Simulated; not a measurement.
Reactions of CH6BNSi (`N=CB[SiH3]`).

Isolated molecules relaxed with PBE0-D4/def2-TZVP; ΔE leaves out vibrations. CCSD(T)/CBS is the MP2 limit (def2-TZVPP, def2-QZVPP) plus CCSD(T) − MP2 in def2-TZVPP, frozen cores. This one scheme is used for every species. Double bonds are as drawn, so ΔE can hold a change between cis and trans. For Ga outer-core shells are correlated without core-valence functions, which leaves a few kJ/mol of doubt a bond. Scalar relativity is left out up to krypton. Each species was taken in one conformer, which may not be the lowest.

| reaction | MP2/CBS(def2) (kJ/mol) | CCSD/CBS(def2) (kJ/mol) |
| --- | --- | --- |
| `N=CB[SiH3]` → `[SiH3]B1CN1` | -98 | -80 |
| `N=CB[SiH3]` + HCl → `[SiH3]BCl` + `C=N` | -100 | -96 |
| `N=CB[SiH3]` + `[AlH2]/[CH]=C/Cl` → `[AlH2]/[CH]=C/B[SiH3]` + `N=CCl` | -25 | -23 |
| `N=CB[SiH3]` + `OCF` → `FCOB[SiH3]` + `C=N` | -129 | -128 |
| `N=CB[SiH3]` + `FCCCl` → `N=CBCCF` + `[SiH3]Cl` | -197 | -188 |
| `N=CB[SiH3]` → `BN1C[SiH2]1` | -167 | -143 |
| `N=CB[SiH3]` → `C=NB[SiH3]` | -135 | -128 |
| `N=CB[SiH3]` + `[SiH3]S` → `[SiH3]BS[SiH3]` + `C=N` | -108 | -99 |
| `N=CB[SiH3]` + `[NH2][GaH][NH2]` → `[NH2][GaH][SiH3]` + `N=CBN` | -147 | -147 |
| `N=CB[SiH3]` + `NCO[SiH2]Cl` → `[SiH3]CO[SiH2]Cl` + `N=CBN` | -200 | -191 |

Task: Give the CCSD(T)/CBS values in the same order. (Best estimate.)

Result: Computed: -82, -97, -24, -129, -186, -144, -131, -103, -149, -192 kJ/mol.

Largest T1 diagnostic: 0.017, for `C=NB[SiH3]`.

Wall-clock times of runs on species here (2 to 13 atoms): PBE0-D4/def2-TZVPP single point (22 runs), 0.2 to 5.5 s each; MP2/def2-QZVPP single point (15 runs), 4.3 to 48 s each; PBE0-D4/def2-TZVP relaxation (22 runs), 0.65 s to 3.7 min each; PBE0-D4/def2-TZVP vibrational analysis (19 runs), 1.5 s to 5.5 min each. They ran on 2 to 4 threads of various AMD EPYC, Arm Neoverse and Intel Xeon processors (where recorded). Some hosts were shared, and the program was a development build.
